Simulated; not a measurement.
The numbers below are computed, except where a source is named.
Species: neutral nobelium. Configuration: [Rn] 5f14 7s2.

Level of theory: scalar-relativistic Kohn-Sham, PBE, spin-polarised, spherical densities, point nucleus; hard spherical wall at 1.5 bohr (a radial shooting solver on a logarithmic mesh with Libxc functionals).

Energy parts (eV):
| part | energy |
|---|---|
| total | -993471.78 |
| kinetic | 1247681.60 |
| electron-nucleus | -2607340.71 |
| Hartree | 382137.16 |
| exchange-correlation | -15949.83 |

Orbitals (lengths in bohr, moments of r in powers of bohr):
orbital  occ.  eigenvalue (eV)      <r>      <r^2>
1s          2        -150258.6  0.01157  0.0001914
2s          2        -29105.74  0.04856   0.002823
2p          6        -23044.04  0.04692   0.002707
3s          2        -7429.152   0.1259    0.01818
3p          6        -5788.160   0.1329    0.02054
3d         10        -4604.119   0.1217    0.01730
4s          2        -1861.935   0.2704    0.08253
4p          6        -1331.388   0.2970     0.1002
4d         10        -881.2411   0.3074     0.1086
4f         14        -430.1258   0.2976     0.1030
5s          2        -308.2286   0.5566     0.3467
5p          6        -145.0322   0.6411     0.4600
5d         10           3.4931   0.7300     0.5943
5f         14         148.1803   0.8257     0.7509
6s          2         100.8725   0.9384     0.9608
6p          6         181.2100   0.9479     0.9960
6d          0         279.6549   0.9232     0.9711
6f          0         397.8211   0.8670     0.8884
7s          2         490.3613   0.9085     0.9554
7p          0         601.7512   0.8943     0.9350

The highest occupied level is 7s at 490.36 eV. The configuration is held as typed, so some empty levels lie below it. The pressure on the wall is 257000 GPa. The density falls to 0.001 e/bohr^3 at r = 1.49 bohr.

Run time: the calculation behind this took 0.37 s of wall time on one thread (processor not recorded).
